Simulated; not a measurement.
Results of a calculation; reference values are marked as such.
Hs13+, configuration [Rn] 5f9.

Code: a radial shooting solver on a logarithmic mesh with Libxc functionals. Model: Dirac Kohn-Sham, PBE, spin-unpolarised, spherical densities, finite nucleus; open shells fill j = l - 1/2 first; Fermi nuclear charge, rms radius 5.97 fm (estimated from 0.836 A^(1/3) + 0.57 fm).

Energy parts (eV):
part                       energy
total                 -1164900.54
kinetic                1600081.85
electron-nucleus      -3144272.01
Hartree                 396767.39
exchange-correlation    -17477.77

Orbitals (lengths in bohr, moments of r in powers of bohr):
\begin{tabular}{lrrrrr}
orbital & occ. & eigenvalue (eV) & <r^2> & <r^4> & small-component weight \\ \hline
1s1/2 & 2 & -173723.5 & 0.0001601 & 7.873e-08 & 1.88e-01 \\
2s1/2 & 2 & -34875.50 & 0.002289 & 9.694e-06 & 4.59e-02 \\
2p1/2 & 2 & -33926.01 & 0.001498 & 5.158e-06 & 4.64e-02 \\
2p3/2 & 4 & -25095.00 & 0.002647 & 0.00001386 & 3.59e-02 \\
3s1/2 & 2 & -9428.657 & 0.01503 & 0.0003470 & 1.61e-02 \\
3p1/2 & 2 & -8969.817 & 0.01319 & 0.0002824 & 1.61e-02 \\
3p3/2 & 4 & -6852.618 & 0.01916 & 0.0005759 & 1.30e-02 \\
3d3/2 & 4 & -6132.889 & 0.01408 & 0.0003494 & 1.29e-02 \\
3d5/2 & 6 & -5754.660 & 0.01561 & 0.0004206 & 1.22e-02 \\
4s1/2 & 2 & -2811.516 & 0.06775 & 0.006565 & 6.19e-03 \\
4p1/2 & 2 & -2590.130 & 0.06600 & 0.006378 & 6.11e-03 \\
4p3/2 & 4 & -1995.144 & 0.09040 & 0.01181 & 4.92e-03 \\
4d3/2 & 4 & -1649.271 & 0.08639 & 0.01135 & 4.70e-03 \\
4d5/2 & 6 & -1549.422 & 0.09346 & 0.01322 & 4.44e-03 \\
4f5/2 & 6 & -1094.976 & 0.08114 & 0.01116 & 4.09e-03 \\
4f7/2 & 8 & -1066.012 & 0.08427 & 0.01198 & 3.99e-03 \\
5s1/2 & 2 & -880.4749 & 0.2641 & 0.09663 & 2.31e-03 \\
5p1/2 & 2 & -783.4481 & 0.2754 & 0.1065 & 2.20e-03 \\
5p3/2 & 4 & -615.5654 & 0.3713 & 0.1931 & 1.74e-03 \\
5d3/2 & 4 & -472.6956 & 0.4201 & 0.2556 & 1.52e-03 \\
5d5/2 & 6 & -447.6984 & 0.4530 & 0.2968 & 1.43e-03 \\
5f5/2 & 6 & -278.7895 & 0.6005 & 0.5643 & 1.06e-03 \\
5f7/2 & 3 & -273.3815 & 0.6220 & 0.6045 & 1.03e-03 \\
6s1/2 & 2 & -323.1672 & 1.011 & 1.389 & 7.59e-04 \\
6p1/2 & 2 & -286.4405 & 1.121 & 1.720 & 6.90e-04 \\
6p3/2 & 4 & -243.4092 & 1.479 & 2.970 & 5.46e-04 \\
\end{tabular}

The highest occupied level is 6p3/2 at -243.41 eV. The density falls to 0.001 e/bohr^3 at r = 2.33 bohr. The electron density at the nucleus is 2.46e+07 e/bohr^3.

The calculation behind this needed 0.25 s on one thread (processor not recorded).
